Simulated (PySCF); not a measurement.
# A basis-limit estimate, worked out

An elementary step of CH4BFO, closed shell (CH₄BFO ([CH3][O][BH][F]) → CH₂BFO ([F][B]1[CH2][O]1) + H₂; B–H, C–H broken or loosened, B–C, H–H formed or tightened). “Start” and “end” are the PBE0-D4/def2-TZVP structures reached by relaxing down either side of its saddle point, with the molecules still in contact.

Computed with PySCF 2.14 with density fitting (its default auxiliary sets; JK sets also for MP2 and CCSD(T)) (basis: def2-TZVPP and def2-QZVPP); correlated methods freeze the cores.

Energies in eV:

| quantity | end | start |
| --- | --- | --- |
| Hartree–Fock, triple zeta (X = 3) | -6511.59927 | -6514.10846 |
| Hartree–Fock, quadruple zeta (X = 4) | -6511.91422 | -6514.41891 |
| MP2 correlation, X = 3 | -20.95690 | -20.58279 |
| MP2 correlation, X = 4 | -22.62929 | -22.25726 |
| CCSD(T) correlation, X = 3 | -22.28875 | -21.96200 |

**Question.** Work out the step energy at the basis limit: extrapolate Hartree–Fock as E(X) = E∞ + A exp(−7.88 √X) and the MP2 correlation as E(X) = E∞ + B X^−2.97 (the exponents that Neese and Valeev fitted for def2-TZVPP and QZVPP), then add CCSD(T) − MP2 in triple zeta.

**Answer.** Each step is linear, so take the differences first (end − start): Hartree–Fock 2.50919 (X = 3) and 2.50469 (X = 4); MP2 correlation -0.37411 and -0.37203; CCSD(T) correlation -0.32675.
Two points give E∞ = E(4) + w [E(4) − E(3)], with w = 1/(exp(7.88 (2 − √3)) − 1) = 0.1377 for Hartree–Fock and w = 1/((4/3)^2.97 − 1) = 0.7407 for the correlation.
Hartree–Fock: 2.50469 + 0.1377 × (-0.00450) = 2.5041 eV.
MP2 correlation: -0.37203 + 0.7407 × 0.00208 = -0.3705 eV.
CCSD(T) − MP2: -0.32675 − (-0.37411) = 0.0474 eV.
Sum: 2.5041 + (-0.3705) + 0.0474 = 2.1810 eV, or 50.29 kcal/mol. Plain CCSD(T) in triple zeta gives 2.1824 eV, so the larger basis shifts the result by -0.0014 eV.

The T1 diagnostic stays at or below 0.015.

Labels in which every atom is bracketed show which atoms are joined, not bond orders.

For scale, one of the runs: CCSD(T)/def2-TZVPP, 180 basis functions, launched by `OMP_NUM_THREADS=4 python run.py`. Hardware: 4 CPU threads of an AMD EPYC, shared host. Wall time 6.7 min; peak host memory 2 GiB.
